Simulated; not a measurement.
Reactions of C$_{3}$H$_{8}$OSi (`CC=C(O)[SiH3]`).

Calculated with an electronic-structure code (gas phase, PBE0-D4/def2-TZVP geometries, no zero-point term in ΔE). CBS: MP2 limit from def2 TZ/QZ plus the TZ coupled-cluster correction, frozen cores. This one scheme is used for every species. Double bonds are as drawn, so ΔE can hold a change between cis and trans. Functionals use def2-TZVPP. Elements past krypton have def2 core potentials. For I outer-core shells are correlated without core-valence functions, which leaves a few kJ/mol of doubt a bond. Each species was taken in one conformer, which may not be the lowest.

```csv
reaction,CCSD(T)/CBS(def2) (kcal/mol)
`C/C=C(\O)[SiH3]` + `O=C[SiH2][SiH3]` → `O=C[SiH2][SiH2][SiH3]` + `C/C=C/O`,-4.4
`C/C=C(\O)[SiH3]` + SiH₄ → `CC=C([SiH3])[SiH3]` + H₂O,?
`C/C=C(\O)[SiH3]` → `C/C=C/O` + `[SiH2]`,?
`C/C=C(\O)[SiH3]` + `B[SiH2][SiH3]` → `[SiH3][SiH2][SiH3]` + `B/C(O)=C/C`,-16.3
`C/C=C(\O)[SiH3]` + `C[O][Al]([OH])[OH]` → `C[O][Al]([OH])[O][SiH3]` + `C/C=C/O`,-27.2
`C/C=C(\O)[SiH3]` + `O/C=C\I` → `[SiH3]/C=C/I` + `CC=C(O)O`,-3.4
`C/C=C(\O)[SiH3]` → `C=CCO[SiH3]`,-16.0
`C/C=C(\O)[SiH3]` + `[OH][Al]([F])[F]` → `[F][Al]([F])[O][SiH3]` + `C/C=C/O`,-27.0
```

Problem. Fill in the missing values. (Estimate.)

Solution. Computed: `C/C=C(\O)[SiH3]` + SiH₄ → `CC=C([SiH3])[SiH3]` + H₂O: -18.7 kcal/mol; `C/C=C(\O)[SiH3]` → `C/C=C/O` + `[SiH2]`: +54.9 kcal/mol.

Largest T1 diagnostic: 0.016, for `O=C[SiH2][SiH3]`.

Wall times of runs on species here: PBE0-D4/def2-TZVP vibrational analysis (14 runs), 0.8 s to 3.1 min each. They ran on 2 to 4 threads of various AMD EPYC, Arm Neoverse and Intel Xeon processors (where recorded), plus one NVIDIA H100 GPU for one of the runs. Some shared hosts and GPUs; development build.
